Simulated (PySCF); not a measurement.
## Spinor energies of Pa⁷⁹⁺ (protactinium, charge +79)

Start: [Ne] 3s2. Calculated with PySCF 2.14 in an even-tempered Gaussian basis (17 s from 32 bohr⁻², ratio 2.4; 15 p from 42 bohr⁻², ratio 2.4; 4 d from 130 bohr⁻², ratio 2.6; 4 f from 200 bohr⁻², ratio 2.6): generalised Hartree-Fock with the X2C-1e Hamiltonian and a Gaussian nucleus; one run each with spin-orbit coupling (SO) switched off, then screened by Boettger's factors.

```csv
spinor shell,electrons,"ε, spin-free (eV)","ε, screened SO (eV)",weight of nominal j (screened SO),"rms radius, screened SO (bohr)"
1s1/2,2,-121153.1,-121098.9,1.000,0.0155
2s1/2,2,-28685.2,-28671.6,1.000,0.0620
2p1/2,2,-25221.7,-27971.5,1.000,0.0519
3s1/2,2,-11676.9,-11674.5,1.000,0.149
```

Problem. Where does 2p3/2 lie, and what is the 2p spin-orbit splitting (screened SO)?

Solution. At -24245.0 eV, 3726.5 eV above 2p1/2.

| quantity | spin-free | screened SO |
| --- | --- | --- |
| E (hartree) | -18500.54803 | -18561.14509 |
| M_J | 0 | 0 |
| ⟨J²⟩ | 0.000 | 0.000 |
| ⟨L²⟩ | 0.000 | 0.091 |
| ⟨S²⟩ | 0.000 | 0.091 |

Breit and QED terms are absent; they matter most for the inner s and p1/2 levels.

Densities and radii are taken from the X2C orbitals without a picture-change correction, which distorts them close to the nucleus.

Without spin-orbit coupling the j labels of p, d and f shells carry no meaning; the spin-free column gives the mean over the occupied spinors of each nl shell.
